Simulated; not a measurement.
One change: `C#CC[SiH2]C` becomes `C#CCCS`.

PBE0-D4/def2-TZVP geometries, multiplicity 1. Each molecule was computed in one conformer, which needn't be the lowest.

```tsv
property	`C#CC[SiH2]C`
LUMO energy (B3LYP/def2-TZVPP) / eV	0.57
HOMO energy (PBE/def2-TZVPP) / eV	-6.20
HOMO–LUMO gap (ωB97M-V/def2-TZVPP) / eV	11.92
size of the dipole moment (PBE/def2-TZVPP) / D	0.77
HOMO–LUMO gap (B3LYP/def2-TZVPP) / eV	7.72
size of the dipole moment (B3LYP/def2-TZVPP) / D	0.74
```

Give the same properties after the change, and the shifts. (Best estimate.)

The program gave:
```tsv
property	`C#CCCS`	shift
LUMO energy (B3LYP/def2-TZVPP) / eV	0.18	-0.39
HOMO energy (PBE/def2-TZVPP) / eV	-5.60	0.60
HOMO–LUMO gap (ωB97M-V/def2-TZVPP) / eV	11.31	-0.61
size of the dipole moment (PBE/def2-TZVPP) / D	1.44	0.67
HOMO–LUMO gap (B3LYP/def2-TZVPP) / eV	6.79	-0.93
size of the dipole moment (B3LYP/def2-TZVPP) / D	1.43	0.69
```

With PBE0 the HOMO rises by 0.53 eV and the LUMO falls by 0.37 eV, so the gap narrows by about 0.90 eV. PBE moves the HOMO by 0.60 eV and ωB97M-V by 0.49 eV. Dipoles are sizes alone; their direction can turn.

B3LYP here is the variant with VWN-RPA as its local correlation; programs differ in this.

Positive LUMOs are unbound, so they and the gaps depend on the basis.

Wall-clock times of runs on species here (11 to 13 atoms): PBE0-D4/def2-TZVPP single point (2 runs), 2.5 to 3.1 s each; B97M-V/def2-TZVPP single point, 8.5 s; PBE0-D4/def2-TZVP relaxation (2 runs), 25 to 28 s each; PBE0-D4/def2-TZVP vibrational analysis, 2.4 min. They ran on 4 threads of Arm Neoverse V1 (where recorded). Some hosts were shared, so the times are rough. The program was a development build.
